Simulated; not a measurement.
Cl2F3HSi2 (`F[Si](F)(F)[SiH](Cl)Cl`). Charge 0, multiplicity 1.

```xyz
8

F    -1.807    1.045    0.998
Si   -0.855    0.786   -0.234
F    -1.730    0.200   -1.407
F    -0.293    2.185   -0.702
Si    0.878   -0.672    0.332
Cl    0.040   -2.441    0.908
Cl    2.039   -0.932   -1.325
H     1.728   -0.170    1.431
```

(1) What are the harmonic wavenumbers in cm⁻¹ at PBE0-D4/def2-TZVP (finite differences of forces, unscaled)? (Best estimate.)

(2) Is this a minimum?

(3) Give the ideal-gas thermochemistry at 298.15 K and 1 bar (rigid rotor, harmonic oscillator; point group Cs, symmetry number 1).

(4) Rotational constants (cm⁻¹)?

## Answers

(1) The calculation gave: 22, 68, 93, 150, 180, 219, 295, 316, 333, 475, 559, 596, 748, 779, 875, 974, 980, 2260.

(2) Yes, all 18 modes are real.

(3) Zero-point energy 59.3 kJ/mol; H(298) − E = 85.9 kJ/mol; entropy 416.9 J/(mol·K), of which translation 174.0, rotation 126.8, vibration 116.1; G(298) − E = -38.4 kJ/mol. Modes under 100 cm⁻¹ are hindered rotations or soft bends, so the harmonic entropy is rough.

(4) 0.05005, 0.02903, 0.022.

Wall times of runs on this molecule (8 atoms): PBE0-D4/def2-TZVP relaxation, 23 s; PBE0-D4/def2-TZVP vibrational analysis, 85 s. They ran on one NVIDIA H100 GPU, with 2 threads of AMD EPYC 7R13. The hosts and some GPUs were shared, and the program was a development build.
